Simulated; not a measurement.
`[OH][GaH][CH2][SiH3]` + NH₃ → `[NH2][GaH][OH]` + `C[SiH3]`  (ligand exchange at a Ga–C bond)

Computed with an electronic-structure code on PBE0-D4/def2-TZVP structures; ΔE is electronic, products minus reactants. CBS: MP2 limit from def2 TZ/QZ plus the TZ coupled-cluster correction, frozen cores. This one scheme is used for every species. Functionals use def2-TZVPP. For Ga outer-core shells are correlated without core-valence functions, which leaves a few kJ/mol of doubt a bond. Scalar relativity is left out up to krypton. Each species was taken in one conformer, which may not be the lowest.

| level | ΔE (eV) |
| --- | --- |
| PBE0-D4 | -0.38 |
| PBE | -0.41 |
| HF/def2-TZVPP | -0.57 |
| MP2/def2-TZVPP | -0.42 |
| CCSD/def2-TZVPP | -0.44 |
| CCSD(T)/def2-TZVPP | -0.41 |
| HF/def2-QZVPP | -0.58 |
| SCS-MP2/def2-QZVPP | -0.45 |

Question: What does CCSD(T)/CBS give? (Estimate.)

Answer: Computed: -0.40 eV. The listed levels differ from it by 0.02, -0.01, -0.17, -0.02, -0.04, -0.01, -0.18, -0.05 eV.

Largest T1 diagnostic among the species: 0.014.

In def2-TZVPP, CCSD(T) changes the Hartree–Fock value by +0.16 eV (the triples alone add +0.02 eV) and MP2 changes it by +0.16 eV. The D4 term adds +0.07 eV with B3LYP and +0.04 eV with PBE0; it sums over pairs of atoms, weighted by their polarisabilities, and B3LYP, whose exchange is more repulsive, gets the larger term.

B3LYP here is the variant with VWN-RPA as its local correlation; programs differ in this.

CCSD(T)/CBS has its own doubt, a few kJ/mol and more with outer-core shells, so smaller differences from it don't rank the levels.

Wall times of runs on species here (4 to 11 atoms): PBE0-D4/def2-TZVPP single point (4 runs), 0.46 to 3.4 s each on 2 to 4 threads; CCSD(T)/def2-QZVPP single point, 10 s on 2 threads; CCSD(T)/def2-TZVPP single point (4 runs), 1.6 s to 3.1 min each on 2 to 4 threads; MP2/def2-QZVPP single point (2 runs), 12 to 26 s each on 2 to 4 threads. They ran on various AMD EPYC and Arm Neoverse processors (where recorded). Some hosts were shared, and the program was a development build.
